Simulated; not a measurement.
Q: Species: Lv. Configuration: [Rn] 5f14 6d10 7s2 7p4 (a chosen configuration; the ground configuration is not known). Calculated with a radial shooting solver on a logarithmic mesh with Libxc functionals: Dirac Kohn-Sham, PBEsol, spin-unpolarised, spherical densities, point nucleus; open shells fill j = l - 1/2 first. Some entries of the table are withheld. Estimate them.

orbital,occ.,eigenvalue (hartree),<1/r> (bohr^-1),<r> (bohr)
1s1/2,2,-7846.492,215.7,0.009007
2s1/2,2,-1625.305,58.50,0.03704
2p1/2,2,-1573.846,57.87,0.02853
2p3/2,4,-1079.827,29.99,0.04282
3s1/2,2,-438.8406,19.97,0.09919
3p1/2,2,-416.5900,19.70,0.09171
3p3/2,4,-296.1930,12.28,0.1172
3d3/2,4,(1),(2),0.09968
3d5/2,6,(3),(4),0.1064
4s1/2,2,-127.8072,8.349,0.2133
4p1/2,2,-117.3911,8.174,0.2093
4p3/2,4,-82.66239,5.667,0.2554
4d3/2,4,-68.08652,5.501,0.2463
4d5/2,6,-62.78489,5.151,0.2581
4f5/2,6,-43.70721,4.944,0.2369
4f7/2,8,-42.12894,4.814,0.2424
5s1/2,2,-34.57745,3.834,0.4196
5p1/2,2,-29.95794,3.695,0.4263
5p3/2,4,-19.73658,2.729,0.5149
5d3/2,4,-13.49257,2.531,0.5399
5d5/2,6,-12.10464,2.386,0.5650
6s1/2,2,-6.99988,1.729,0.8385
6p1/2,2,(5),(6),0.8888
5f5/2,6,-4.65014,(7),0.6351
5f7/2,8,-4.33720,(8),0.6500
6p3/2,4,(9),(10),1.109
6d3/2,4,-1.02231,0.9568,1.365
6d5/2,6,-0.81884,0.8879,1.461
7s1/2,2,-0.75729,0.6694,1.964
7p1/2,2,-0.36030,0.5491,2.364
7p3/2,2,-0.13148,0.3661,3.444

A: 
(1) 3d3/2 eigenvalue (hartree): -266.4714
(2) 3d3/2 <1/r> (bohr^-1): 12.18
(3) 3d5/2 eigenvalue (hartree): -247.1485
(4) 3d5/2 <1/r> (bohr^-1): 11.21
(5) 6p1/2 eigenvalue (hartree): -5.27725
(6) 6p1/2 <1/r> (bohr^-1): 1.606
(7) 5f5/2 <1/r> (bohr^-1): 2.043
(8) 5f7/2 <1/r> (bohr^-1): 1.990
(9) 6p3/2 eigenvalue (hartree): -2.94227
(10) 6p3/2 <1/r> (bohr^-1): 1.196

Timing: the run behind this took 0.35 s on one thread (processor not recorded).
